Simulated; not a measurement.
Results of a calculation; reference values are marked as such.
Pb27+, 55 electrons, occupied as [Kr] 4d9.75 4f9 5f0.25 (fractional occupations, a model configuration). Level of theory: scalar-relativistic Kohn-Sham, exchange-only LDA, spin-polarised, spherical densities, point nucleus; open shells are filled with parallel spins first (spin-orbit coupling, left out, can overturn this in heavy ions) (a radial shooting solver on a logarithmic mesh with Libxc functionals).

Local quantities along the radius. ELF = 1/(1 + alpha^2) is the electron localisation function; alpha = (tau - tau_W)/tau_unif compares the Pauli kinetic energy density with that of the uniform gas (summed over spins). tau is taken from the large components.

```
   r/bohr * ELF (the largest magnitude, 1, reaches the edge; | marks zero)
0.0009127 |                                                      *
 0.001188 |                                                      *
  0.00156 |                                                      *
 0.002031 |                                                      *
 0.002666 |                                                      *
 0.003472 |                                                      *
 0.004521 |                                                      *
 0.005934 |                                                      *
 0.007726 |                                                     *
  0.01006 |                                                  *
  0.01321 |                                          *
   0.0172 |                          *
  0.02239 |                 *
  0.02939 |                       *
  0.03827 |                                   *
  0.05023 |                                        *
  0.06541 |                               *
  0.08517 |                   *
   0.1118 |                           *
   0.1456 |                                      *
   0.1895 |                              *
   0.2488 |               *
    0.324 |                                *
   0.4218 |                                        *
   0.5537 |                              *
    0.721 |      *
   0.9464 *
    1.232 *
    1.605 *
    2.106 *
```

On this mesh the ELF has minima near r = 0.022, 0.085, 0.25 bohr, which separate the shells, and maxima near 0.050 (0.74), 0.15 (0.71), 0.42 (0.74).

Timing: the calculation behind this needed 0.24 s (wall time) on one thread of Arm Neoverse V2. The host was shared, so the time is rough.
